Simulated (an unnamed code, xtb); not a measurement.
Breaking the Se1–Se2 bond in Se2 (multiplicity 3 held). Energies count from the point at 2.188 Å.


```
level                                   energy at R = 8.753 Å (kcal/mol)  cost
--------------------------------------  --------------------------------  ----
GFN2-xTB                                                           81.87     -
RO-HF/cc-pVDZ                                                     156.42     -
U-HF/cc-pVDZ                                                       40.32     -
RO-MP2/cc-pVDZ                                                     18.88     -
U-MP2/cc-pVDZ                                                      81.97     -
U-SCS-MP2/cc-pVDZ                                                  75.56     -
U-CCSD/cc-pVDZ                                                     72.15     -
RO-CCSD(T)/cc-pVDZ                                                 49.24     -
U-CCSD(T)/cc-pVDZ                                                  74.05     -
RO-CCSDT/cc-pVDZ                                                   68.39     -
RO-CCSDT(Q)/cc-pVDZ                                                65.78     -
CASSCF(12,8)/cc-pVDZ                                               58.26     -
SC-NEVPT2 on CASSCF(12,8)/cc-pVDZ                                  68.71     -
FIC-NEVPT4(SD) on CASSCF(12,8)/cc-pVDZ                             67.04    ×1
FIC-MRCISD on CASSCF(12,8)/cc-pVDZ                                 65.63     -
FIC-MRCISD+Q on CASSCF(12,8)/cc-pVDZ                               66.53    ×1
```

The rows run from 18.88 (RO-MP2/cc-pVDZ) to 156.42 kcal/mol (RO-HF/cc-pVDZ). Both extremes, and the 49.24 of RO-CCSD(T), which falls well below the 65.63 to 68.71 of the NEVPT and MRCI levels, are failures of these methods on a single restricted determinant at a broken bond, not the bond's true energy. In cc-pVDZ the value moves U-HF 40.32, U-MP2 81.97, U-CCSD 72.15, U-CCSD(T) 74.05, a shift of 33.73 from U-HF to U-CCSD(T).

R- and RO- levels are restricted; in cc, def2 and unpolarised 6-31G sets they are followed outwards from rest. Unrestricted levels (U-) break spin symmetry where that is lower. Active spaces are followed from rest. Levels need not reach the same state.

Cores are frozen in the correlated methods. Filled d and f shells under p-block atoms count as core.

Doubts at one or more of the structures used: a restricted determinant that unrestricted orbitals would lower (RO-HF/cc-pVDZ, RO-MP2/cc-pVDZ, RO-CCSD(T)/cc-pVDZ, RO-CCSDT/cc-pVDZ, RO-CCSDT(Q)/cc-pVDZ); a spin-contaminated determinant (U-HF/cc-pVDZ, U-MP2/cc-pVDZ, U-SCS-MP2/cc-pVDZ, U-CCSD/cc-pVDZ, U-CCSD(T)/cc-pVDZ); the program's own flag: large difference (U-CCSD/cc-pVDZ, U-CCSD(T)/cc-pVDZ); T1 above 0.05 (RO-CCSD(T)/cc-pVDZ, RO-CCSDT/cc-pVDZ, RO-CCSDT(Q)/cc-pVDZ); other coupled-cluster roots lie near (RO-CCSD(T)/cc-pVDZ, RO-CCSDT/cc-pVDZ, RO-CCSDT(Q)/cc-pVDZ).

Programs: unnamed code (Gaussian orbitals); xtb for the GFN methods. Each number belongs to the level named beside it. The GFN methods have no spin term and hold the electronic entropy of 300 K.

Costs are rough ratios of core time to FIC-MRCISD+Q on CASSCF(12,8)/cc-pVDZ (about 11 s over the structures, on one shared machine); a dash marks a level with no comparable run of its own.

The unnamed code is a program for electronic structure.
